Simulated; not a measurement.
C₂H₈NO₂V (`C[O][V]([CH3])([NH2])=[O]`). Total charge 0; spin multiplicity 1. Correlated methods include outer-core shells of V, which these sets cover unevenly. Scalar relativity is left out up to krypton.

```json
{"atom": "C1", "x (Å)": "0.724", "y (Å)": "-1.335", "z (Å)": "1.586"}
{"atom": "O2", "x (Å)": "1.251", "y (Å)": "-0.488", "z (Å)": "0.604"}
{"atom": "V3", "x (Å)": "0.474", "y (Å)": "0.731", "z (Å)": "-0.399"}
{"atom": "C4", "x (Å)": "-0.536", "y (Å)": "-0.323", "z (Å)": "-1.799"}
{"atom": "N5", "x (Å)": "-0.766", "y (Å)": "1.799", "z (Å)": "0.402"}
{"atom": "O6", "x (Å)": "1.490", "y (Å)": "1.617", "z (Å)": "-1.182"}
{"atom": "H7", "x (Å)": "-0.370", "y (Å)": "-1.276", "z (Å)": "1.655"}
{"atom": "H8", "x (Å)": "1.145", "y (Å)": "-1.076", "z (Å)": "2.562"}
{"atom": "H9", "x (Å)": "0.995", "y (Å)": "-2.369", "z (Å)": "1.353"}
{"atom": "H10", "x (Å)": "-1.017", "y (Å)": "0.354", "z (Å)": "-2.506"}
{"atom": "H11", "x (Å)": "0.178", "y (Å)": "-0.961", "z (Å)": "-2.325"}
{"atom": "H12", "x (Å)": "-1.292", "y (Å)": "-0.942", "z (Å)": "-1.305"}
{"atom": "H13", "x (Å)": "-0.793", "y (Å)": "2.805", "z (Å)": "0.325"}
{"atom": "H14", "x (Å)": "-1.483", "y (Å)": "1.463", "z (Å)": "1.030"}
```

Q: Give the diagnostics of a CCSD(T)/def2-TZVPP run (frozen core, the Gaussian-basis code of the program). (An estimate is asked.)

A: the program gave: T1 = 0.0304, largest single amplitude 0.059, largest double 0.042, (T) share of the correlation energy 6.0 %, 16 CCSD cycles. The RHF solution is unstable towards an unrestricted one. T1 lies over the customary mark of 0.02 for closed shells; compounds of d metals often pass it without a breakdown.
